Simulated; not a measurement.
# Which method gave which barrier?

Saddle point of C₅H₁₃BO, closed shell (C₅H₁₃BO ([CH3][B]([CH3])[O][CH]([CH3])[CH3]) → C₂H₇B ([CH3][BH][CH3]) + C₃H₆O (CC(C)=O); bonds formed: B1–H6; bonds broken: B1–O2, C3–H6), PBE0-D4/def2-TZVP structure:

B1  (0.569, -0.411, 0.773)
O2  (0.711, 0.252, -0.943)
C3  (-0.509, 0.479, -0.971)
C4  (-1.455, -0.506, -1.579)
C5  (-1.039, 1.837, -0.640)
H6  (-0.644, -0.267, 0.952)
C7  (1.459, 0.600, 1.606)
C8  (1.012, -1.920, 0.596)
H9  (-2.431, -0.484, -1.096)
H10  (-1.594, -0.214, -2.627)
H11  (-1.030, -1.506, -1.555)
H12  (-0.340, 2.374, -0.003)
H13  (-2.027, 1.788, -0.182)
H14  (-1.136, 2.384, -1.585)
H15  (1.114, 1.637, 1.584)
H16  (1.446, 0.288, 2.657)
H17  (2.502, 0.586, 1.276)
H18  (2.044, -1.999, 0.241)
H19  (0.967, -2.412, 1.575)
H20  (0.380, -2.506, -0.077)
(Å)

Program: an electronic-structure code. Basis: def2-TZVPP, with def2-QZVPP for the basis limit. Cores are frozen in the correlated methods. Extrapolation: Hartree–Fock as exp(−7.88 √X), correlation as X^−2.97. Four methods, as single points on the PBE0-D4 structures, gave these electronic barriers from the start structure: 200.0, 214.7, 222.2, 234.2 kJ/mol.

Problem. The methods were, in alphabetical order, HF, MP2, PBE-D4, PBE0-D4. Which gave which? (Judge from chemistry; the calculation decides.)

Solution. The calculation gives: PBE-D4 200.0; PBE0-D4 214.7; MP2 222.2; HF 234.2 kJ/mol. For comparison, CCSD(T) at an estimated basis limit (MP2 extrapolated from triple and quadruple zeta, plus CCSD(T) − MP2 in triple zeta) gives 222.9 kJ/mol.

The T1 diagnostic stays at or below 0.013.

Labels in which every atom is bracketed show which atoms are joined, not bond orders.

For scale, one of the runs: CCSD(T)/def2-TZVPP, 399 basis functions (an equivalent command: `dft run in.yaml --threads 2 --backend cuda`). Time: 52 s of wall clock on 2 CPU threads and a share of one NVIDIA H100; the host was shared. Peak host memory: 0.88 GiB.
